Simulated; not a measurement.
## Cost against result

Saddle point of CH9FSi2, singlet (CH₈Si₂ ([CH3][SiH2][SiH3]) + HF → Si₂H₅F ([F][SiH2][SiH3]) + CH₄; bonds formed: Si1–F7, C2–H6; bonds broken: Si1–C2, H6–F7), PBE0-D4/def2-TZVP structure:

```
atom    x (Å)    y (Å)    z (Å)
 Si1  -0.2995  -0.7385   0.1177
  C2  -0.3992   0.8277   1.5607
  H3  -1.7942  -0.5790   0.0562
  H4  -0.1570  -2.1001   0.6805
 Si5   0.3988  -0.2398  -2.0545
  H6   0.7247   0.2715   1.2047
  F7   1.5895  -0.4229   0.6634
  H8  -0.9072   1.5522   0.9275
  H9   0.3094   1.3957   2.1826
 H10  -1.0940   0.3396   2.2405
 H11   0.6411   1.2283  -2.1310
 H12  -0.6645  -0.5829  -3.0380
 H13   1.6522  -0.9516  -2.4104
```

Barriers are electronic and count from the start structure reached by relaxing down the imaginary mode.

Program: an electronic-structure code. Basis: as named in each row. Cores are frozen in the correlated methods. B3LYP uses VWN-RPA correlation. Extrapolation: Hartree–Fock as exp(−7.88 √X), correlation as X^−2.97.

Times are rough, for one single point on 8 threads of a shared host (Intel Xeon 6975P-C).

The estimate by CCSD(T) at an estimated basis limit (MP2 extrapolated from triple and quadruple zeta, plus CCSD(T) − MP2 in triple zeta) is 172.0 kJ/mol.

```json
{"method": "HF", "basis": "STO-3G", "time (s)": "under 1", "barrier (kJ/mol)": "407.2", "method less estimate": "235.2"}
{"method": "PBE-D4", "basis": "STO-3G", "time (s)": "under 1", "barrier (kJ/mol)": "159.9", "method less estimate": "-12.1"}
{"method": "SPW92", "basis": "def2-SVP", "time (s)": "under 1", "barrier (kJ/mol)": "90.4", "method less estimate": "-81.6"}
{"method": "B3LYP-D4", "basis": "6-31G", "time (s)": "under 1", "barrier (kJ/mol)": "163.7", "method less estimate": "-8.3"}
{"method": "PBE-D4", "basis": "def2-SVP", "time (s)": "under 1", "barrier (kJ/mol)": "121.7", "method less estimate": "-50.3"}
{"method": "PBE0-D4", "basis": "def2-SVP", "time (s)": "under 1", "barrier (kJ/mol)": "145.8", "method less estimate": "-26.2"}
{"method": "SPW92", "basis": "def2-TZVPP", "time (s)": "under 1", "barrier (kJ/mol)": "108.4", "method less estimate": "-63.6"}
{"method": "PBE-D4", "basis": "def2-TZVPP", "time (s)": "under 1", "barrier (kJ/mol)": "138.5", "method less estimate": "-33.5"}
{"method": "BLYP-D4", "basis": "def2-TZVPP", "time (s)": "under 1", "barrier (kJ/mol)": "152.0", "method less estimate": "-20.0"}
{"method": "B3LYP-D4", "basis": "def2-TZVPP", "time (s)": "under 1", "barrier (kJ/mol)": "164.7", "method less estimate": "-7.3"}
{"method": "BHLYP-D4", "basis": "def2-TZVPP", "time (s)": "under 1", "barrier (kJ/mol)": "183.6", "method less estimate": "11.6"}
{"method": "PBE0-D4", "basis": "def2-TZVPP", "time (s)": "under 1", "barrier (kJ/mol)": "157.0", "method less estimate": "-15.0"}
{"method": "wB97M-V", "basis": "def2-SVP", "time (s)": "1", "barrier (kJ/mol)": "146.5", "method less estimate": "-25.5"}
{"method": "r2SCAN-D4", "basis": "def2-TZVPP", "time (s)": "1", "barrier (kJ/mol)": "147.1", "method less estimate": "-24.9"}
{"method": "CAM-B3LYP-D4", "basis": "def2-TZVPP", "time (s)": "1", "barrier (kJ/mol)": "163.9", "method less estimate": "-8.1"}
{"method": "CCSD(T)", "basis": "def2-SVP", "time (s)": "1", "barrier (kJ/mol)": "180.8", "method less estimate": "8.8"}
{"method": "r2SCAN0-D4", "basis": "def2-TZVPP", "time (s)": "1", "barrier (kJ/mol)": "161.1", "method less estimate": "-10.9"}
{"method": "RPA on PBE", "basis": "def2-TZVPP", "time (s)": "2", "barrier (kJ/mol)": "171.1", "method less estimate": "-0.8"}
{"method": "B2PLYP", "basis": "def2-TZVPP", "time (s)": "2", "barrier (kJ/mol)": "169.1", "method less estimate": "-2.9"}
{"method": "PBE-QIDH", "basis": "def2-TZVPP", "time (s)": "2", "barrier (kJ/mol)": "167.8", "method less estimate": "-4.2"}
{"method": "wB97X-V", "basis": "def2-TZVPP", "time (s)": "2", "barrier (kJ/mol)": "163.6", "method less estimate": "-8.4"}
{"method": "wB97M-V", "basis": "def2-TZVPP", "time (s)": "2", "barrier (kJ/mol)": "159.0", "method less estimate": "-13.0"}
{"method": "B97M-V", "basis": "def2-TZVPP", "time (s)": "2", "barrier (kJ/mol)": "163.8", "method less estimate": "-8.2"}
{"method": "MP2", "basis": "def2-QZVPP", "time (s)": "7", "barrier (kJ/mol)": "166.1", "method less estimate": "-5.9"}
{"method": "CCSD(T)", "basis": "def2-TZVPP", "time (s)": "23", "barrier (kJ/mol)": "174.9", "method less estimate": "2.9"}
```

All methods are single points on the PBE0-D4 structures.

No T1 diagnostic of these runs exceeds 0.014.

Labels in which every atom is bracketed show which atoms are joined, not bond orders.
